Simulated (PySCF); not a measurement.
## Basis-set dependence of population analyses: `Br[SiH]1CCC1`

C3H7BrSi.
Structure used (PBE0-D3(BJ)/def2-SVP), in Å, numbered top down from 1:
```xyz
12
C3H7BrSi angstrom
Br     2.6807    0.5390   -1.0075
Si     0.7746    0.2068    0.1047
C     -0.7805    1.0928   -0.4807
C     -1.5024   -0.2662   -0.2593
C     -0.3121   -1.2640   -0.3483
H      1.0900    0.3423    1.5566
H     -1.1841    1.9679    0.0464
H     -0.7012    1.3311   -1.5534
H     -2.3167   -0.4685   -0.9738
H     -1.9472   -0.2984    0.7484
H     -0.1320   -1.5829   -1.3869
H     -0.3614   -2.1557    0.2915
```

PBE0 throughout (PySCF), one geometry, spherical d and f functions. Isolated species at its PBE0-D3(BJ)/def2-SVP geometry (one conformer only). The calculation is non-relativistic, for bromine too. Atoms taken as equivalent share a column and are averaged. The first 7 of 9 kinds of atom are listed.

Mulliken charges (e):

```tsv
basis	functions	Br1	Si2	C3/C5	C4	H6	H7/H12	H8/H11
STO-3G	49	-0.218	+0.634	-0.304	-0.155	-0.101	+0.074	+0.075
pcSseg-0	79	-0.259	+1.042	-0.948	-0.525	-0.018	+0.271	+0.286
6-31G	81	-0.208	+0.694	-0.614	-0.376	-0.087	+0.198	+0.213
6-31G*	106	-0.271	+0.594	-0.538	-0.383	-0.055	+0.198	+0.205
cc-pVDZ	122	-0.236	+0.395	-0.195	-0.082	-0.030	+0.053	+0.067
def2-SVP	127	-0.277	+0.555	-0.284	-0.103	-0.052	+0.077	+0.082
aug-cc-pVDZ	195	-0.413	+0.287	+0.586	+0.498	+0.324	-0.316	-0.333
def2-TZVP	220	-0.238	+0.357	-0.330	-0.190	-0.014	+0.129	+0.125
cc-pVTZ	265	-0.241	+0.375	-0.283	-0.158	-0.024	+0.102	+0.106
pcSseg-2	312	-0.323	+0.659	-0.324	-0.059	-0.100	+0.096	+0.076
```

IAO charges (e):

```
      basis  functions     Br1     Si2   C3/C5      C4      H6  H7/H12  H8/H11
     STO-3G         49  -0.170  +0.736  -0.500  -0.258  -0.096  +0.132  +0.132
   pcSseg-0         79  -0.223  +0.721  -0.550  -0.272  -0.073  +0.160  +0.163
      6-31G         81  -0.233  +0.706  -0.536  -0.263  -0.074  +0.159  +0.161
     6-31G*        106  -0.267  +0.839  -0.547  -0.251  -0.112  +0.151  +0.153
    cc-pVDZ        122  -0.259  +0.834  -0.547  -0.252  -0.112  +0.150  +0.152
   def2-SVP        127  -0.258  +0.847  -0.545  -0.246  -0.117  +0.146  +0.149
aug-cc-pVDZ        195  -0.265  +0.840  -0.555  -0.258  -0.111  +0.154  +0.156
  def2-TZVP        220  -0.267  +0.880  -0.569  -0.260  -0.122  +0.154  +0.156
    cc-pVTZ        265  -0.266  +0.867  -0.566  -0.260  -0.118  +0.154  +0.157
   pcSseg-2        312  -0.267  +0.878  -0.569  -0.260  -0.122  +0.154  +0.156
```

Hirshfeld charges (e):

| basis | functions | Br1 | Si2 | C3/C5 | C4 | H6 | H7/H12 | H8/H11 |
| --- | --- | --- | --- | --- | --- | --- | --- | --- |
| STO-3G | 49 | -0.206 | +0.434 | -0.107 | -0.019 | -0.071 | +0.014 | +0.013 |
| pcSseg-0 | 79 | -0.131 | +0.342 | -0.151 | -0.051 | -0.070 | +0.036 | +0.034 |
| 6-31G | 81 | -0.152 | +0.311 | -0.149 | -0.050 | -0.066 | +0.044 | +0.043 |
| 6-31G* | 106 | -0.151 | +0.308 | -0.150 | -0.048 | -0.069 | +0.044 | +0.045 |
| cc-pVDZ | 122 | -0.132 | +0.330 | -0.156 | -0.058 | -0.075 | +0.041 | +0.042 |
| def2-SVP | 127 | -0.129 | +0.336 | -0.159 | -0.058 | -0.076 | +0.041 | +0.041 |
| aug-cc-pVDZ | 195 | -0.124 | +0.340 | -0.172 | -0.075 | -0.072 | +0.046 | +0.045 |
| def2-TZVP | 220 | -0.124 | +0.332 | -0.167 | -0.069 | -0.072 | +0.044 | +0.045 |
| cc-pVTZ | 265 | -0.128 | +0.333 | -0.166 | -0.067 | -0.072 | +0.044 | +0.044 |
| pcSseg-2 | 312 | -0.122 | +0.339 | -0.172 | -0.073 | -0.073 | +0.045 | +0.045 |

ESP-fitted charges (e):

```tsv
basis	functions	Br1	Si2	C3/C5	C4	H6	H7/H12	H8/H11
STO-3G	49	-0.260	+0.584	-0.362	0.000	-0.081	+0.087	+0.112
pcSseg-0	79	-0.246	+0.551	-0.521	+0.107	-0.074	+0.141	+0.167
6-31G	81	-0.249	+0.398	-0.367	+0.028	-0.049	+0.114	+0.138
6-31G*	106	-0.173	+0.198	-0.265	-0.003	-0.013	+0.094	+0.116
cc-pVDZ	122	-0.150	+0.154	-0.218	+0.029	-0.008	+0.074	+0.097
def2-SVP	127	-0.148	+0.188	-0.240	+0.037	-0.018	+0.078	+0.100
aug-cc-pVDZ	195	-0.158	+0.183	-0.242	+0.024	-0.013	+0.082	+0.103
def2-TZVP	220	-0.151	+0.191	-0.254	+0.041	-0.017	+0.082	+0.105
cc-pVTZ	265	-0.155	+0.202	-0.253	+0.039	-0.020	+0.081	+0.104
pcSseg-2	312	-0.158	+0.209	-0.257	+0.027	-0.022	+0.084	+0.106
```

Which scheme is steadiest as the basis changes?

Largest range over the bases for any column: Hirshfeld 0.13 e, IAO 0.17 e, ESP-fitted 0.43 e, Mulliken 1.53 e. Hirshfeld charges move least and Mulliken charges most, counted in e. Without the minimal STO-3G basis the ranges are Hirshfeld 0.03, IAO 0.17, ESP-fitted 0.40, Mulliken 1.53 e.

How much do the charges still move between the two largest bases, cc-pVTZ and pcSseg-2?

At most, over all atoms: Mulliken 0.284 e, IAO 0.011 e, Hirshfeld 0.007 e, ESP-fitted 0.012 e.

What do the same runs give for the total energy, the frontier levels and the dipole moment?

| basis | energy (Eh) | HOMO (eV) | LUMO (eV) | μ (D) |
| --- | --- | --- | --- | --- |
| STO-3G | -2948.8564 | -5.02 | 4.32 | 1.87 |
| pcSseg-0 | -2978.1606 | -8.05 | 0.14 | 2.24 |
| 6-31G | -2981.1879 | -7.83 | 0.16 | 2.75 |
| 6-31G* | -2981.3251 | -7.77 | 0.37 | 2.32 |
| cc-pVDZ | -2981.6262 | -7.76 | 0.45 | 2.03 |
| def2-SVP | -2981.1655 | -7.81 | 0.47 | 1.90 |
| aug-cc-pVDZ | -2981.6371 | -7.85 | -0.18 | 2.08 |
| def2-TZVP | -2981.7064 | -7.85 | 0.25 | 1.97 |
| cc-pVTZ | -2981.7523 | -7.84 | 0.23 | 2.00 |
| pcSseg-2 | -2981.7590 | -7.87 | 0.13 | 2.00 |

The dipole is fixed by the density alone, so its range of 0.88 D shows that the density itself changes with the basis, not only its division among atoms.

Timing: 10 timed runs behind this (inputs of 12 atoms) took 3.8 to 56 s of wall time each (median 13 s), on one thread of Arm Neoverse V2. For example: PBE0/STO-3G NMR shielding, 3.8 s; PBE0/6-31G NMR shielding, 7.5 s; PBE0/def2-SVP NMR shielding, 12 s; PBE0/cc-pVDZ NMR shielding, 14 s; PBE0/def2-TZVP NMR shielding, 30 s; PBE0/pcSseg-2 NMR shielding, 56 s. Each time covers all that its run computed. The hosts were shared with other jobs, which can slow a run.
